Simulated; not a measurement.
The mean radii <r> (bohr) of the occupied orbitals of an atom or ion are listed with their occupations. Method: non-relativistic Kohn-Sham, LB94 model potential, spin-polarised, spherical densities, point nucleus; computed with a radial shooting solver on a logarithmic mesh with Libxc functionals.

| orbital | occ. | <r> |
|---|---|---|
| 1s down | 1 | 0.01607 |
| 1s up | 1 | 0.01607 |
| 2s up | 1 | 0.06685 |
| 2s down | 1 | 0.06680 |
| 2p up | 3 | 0.05633 |
| 2p down | 3 | 0.05629 |
| 3s up | 1 | 0.1603 |
| 3s down | 1 | 0.1605 |
| 3p up | 3 | 0.1512 |
| 3p down | 3 | 0.1514 |
| 3d up | 5 | 0.1299 |
| 3d down | 1 | 0.1299 |

Name the element and its charge. Open shells, if any, are filled with parallel spins first.

Answer. Z = 94, plutonium, charge +70: Pu70+ in [Ar] 3d6. The 1s radius gives Z: for a bare nucleus <r> = 1.5/Z, 0.01596 bohr for Z = 94, and screening makes it slightly larger (0.01607 here). The occupations add up to 24, and the charge is Z minus that.

The calculation behind this took 0.23 s (wall time) on one thread (processor not recorded).
